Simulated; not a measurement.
Results of a calculation; reference values are marked as such.
Pu I, 94 electrons, occupied as [Rn] 5f6 6d1 7s1 (not the ground configuration). Code: a radial shooting solver on a logarithmic mesh with Libxc functionals. Model: scalar-relativistic Kohn-Sham, PBEsol, spin-polarised, spherical densities, point nucleus; open shells are filled with parallel spins first (spin-orbit coupling, left out, can overturn this in heavy ions).

Normalised radial functions P(r) = r R(r), r in bohr:

```
   r/bohr * 6s up, o 6s down, + 6p down (the largest magnitude, 0.998, reaches the edge; | marks zero, & curves that meet)
 0.000862                             + &
 0.001187                             + &
 0.001648                             +  &
 0.002269                             +  &
 0.003125                             +  &
 0.004304                             |+  &
 0.005927                             |+  &
 0.008162                             |+ &
  0.01133                             | &
   0.0156                             &  +
  0.02149                          &  |   +
  0.02959                        &    |   +
  0.04075                        &    |  +
  0.05612                            &+
  0.07729                         +   |   &
   0.1073                       +     |       &
   0.1478                           + | &
   0.2035                     &       |    +
   0.2802                    &        |       +
   0.3859                            +|     &
   0.5314                 +           |              &
   0.7377                      +      |&
    1.016        &                    |         +
    1.399  &                          |                      +
    1.927            &                |                    +
    2.653                       &     |           +
    3.654                            &|   +
    5.072                             &+
    6.985                             &
    9.619                             &
    13.25                             &
```

6s up: eigenvalue -49.297 eV, 5 radial nodes at r = 0.0148, 0.0611, 0.157, 0.345, 0.747 bohr, <r> = 1.41 bohr, 90 % of the charge inside 2.01 bohr. 6s down: eigenvalue -46.024 eV, 5 radial nodes at r = 0.0148, 0.0611, 0.157, 0.345, 0.746 bohr, <r> = 1.42 bohr, 90 % of the charge inside 2.03 bohr. 6p down: eigenvalue -19.779 eV, 4 radial nodes at r = 0.0578, 0.164, 0.377, 0.851 bohr, <r> = 1.80 bohr, 90 % of the charge inside 2.62 bohr.

Cost: the run behind this needed 0.52 s (wall time) on one thread (processor not recorded).
